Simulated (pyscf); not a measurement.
Optimised with ωB97X-D3(BJ)/def2-SVP in PySCF. MP2 and CC: frozen core, UHF for open shells. ΔMP2 is the change of the MP2 total energy from the triple- to the quadruple-zeta basis. Singlets are restricted, triplets unrestricted.

Singlet (Å):
```xyz
3

Cl     1.2841     0.1697     1.1106
Pb    -1.1719     0.0349     1.2207
Cl    -1.5517    -1.5459    -0.6284
```

Triplet (Å):
```xyz
3

Cl     1.0151    -0.1886     0.7074
Pb    -1.4975     0.2489     1.5130
Cl    -0.9543    -1.4032    -0.5198
```

For these two minima of Cl–Pb:–Cl, which spin state lies lower at CCSD(T)/def2-TZVPP + ΔMP2(QZVPP), and by how much (electronic energies)?

The singlet, by 73.6 kcal/mol. Zero-point energy shifts E(triplet) − E(singlet) by -0.1 kcal/mol. 

E(triplet) − E(singlet) by level (kcal/mol):

| level | gap |
|---|---|
| ωB97X-D3(BJ)/def2-TZVP | +73.5 |
| PBE/def2-TZVP | +67.1 |
| r²SCAN/def2-TZVP | +67.1 |
| B3LYP-D3(BJ)/def2-TZVP | +67.6 |
| PBE0-D3(BJ)/def2-TZVP | +68.6 |
| M06-2X/def2-TZVP | +67.2 |
| ωB97M-D3(BJ)/def2-TZVP | +70.9 |
| HF/def2-TZVP | +64.8 |
| MP2/def2-QZVPP | +76.6 |
| CCSD/def2-TZVPP | +72.2 |
| CCSD(T)/def2-TZVPP | +72.4 |
| CCSD(T)/def2-TZVPP + ΔMP2(QZVPP) | +73.6 |

In this triplet minimum the Cl–Pb–Cl angle is far narrower than in the singlet, and the two chlorines lie closer to each other than to lead, as in a stretched Cl₂ unit bound side-on. A triplet with an open angle may lie lower, so the gap holds for these two structures and needn't be the lowest singlet–triplet gap of PbCl₂. The CCSD(T) − MP2 part came from the unnamed code, without density fitting, on the same reference. The frozen core leaves the outer d or s,p core shells of the metals and heavy elements correlated in the MP2 and CC values, and def2-TZVPP describes them poorly, which can shift differences by a few kcal/mol. Elements past Kr carry the def2 core potentials, without spin-orbit coupling.
